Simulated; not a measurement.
Reaction (ligand exchange at a Zr–N bond): `CC(C)(C)[NH][Zr]([F])([F])[F]` + H₂Se → `[F][Zr]([F])([F])[SeH]` + `CC(C)(C)N`

Isolated molecules relaxed with PBE0-D4/def2-TZVP; ΔE leaves out vibrations. CCSD(T)/CBS is the MP2 limit (def2-TZVPP, def2-QZVPP) plus CCSD(T) − MP2 in def2-TZVPP, frozen cores. Functionals use def2-TZVPP. def2 core potentials past Kr. For Se, Zr outer-core shells are correlated without core-valence functions, which leaves a few kJ/mol of doubt a bond. Scalar relativity is left out up to krypton. One conformer a species, not always the lowest.

| level | ΔE (eV) |
| --- | --- |
| PBE-D4 | -0.23 |
| revPBE-D4 | -0.21 |
| r2SCAN-D4 | -0.24 |
| ωB97M-V | -0.19 |
| r2SCAN0 | -0.29 |
| RPA@PBE/def2-TZVPP | -0.12 |
| MP2/def2-SVP | 0.02 |
| MP2/def2-QZVPP | -0.18 |

Q: What does CCSD(T)/CBS give? (Estimate.)

A: Computed: -0.18 eV. The listed levels differ from it by -0.05, -0.03, -0.06, -0.01, -0.11, 0.06, 0.20, 0.00 eV.

Largest T1 diagnostic among the species: 0.016.

At CCSD(T), def2-SVP lies +0.22 eV from the extrapolated value and def2-TZVPP +0.04 eV. Leaving LDA and LC-ωPBE aside and taking each functional with its dispersion term where it has one, the values, not all of them listed here, spread over 0.11 eV, from r2SCAN0-D4 to CAM-B3LYP-D4. LDA lies +0.12 eV from PBE without D4. In def2-TZVPP, CCSD(T) changes the Hartree–Fock value by +0.21 eV (the triples alone add +0.01 eV) and MP2 changes it by +0.20 eV.

CCSD(T)/CBS has its own doubt, a few kJ/mol and more with outer-core shells, so smaller differences from it don't rank the levels.

Wall times of runs on species here (3 to 19 atoms): revPBE-D4/def2-TZVPP single point (4 runs), 0.45 to 9 s each on 2 to 5 threads, plus one NVIDIA H100 GPU for one of the runs; CCSD(T)/def2-TZVPP single point (4 runs), 1.4 s to 10 min each on 2 to 5 threads, plus one NVIDIA H100 GPU for one of the runs. They ran on AMD EPYC 7R13 or Arm Neoverse V1 (where recorded). Some hosts and some GPUs were shared with other jobs. The program was a development build.
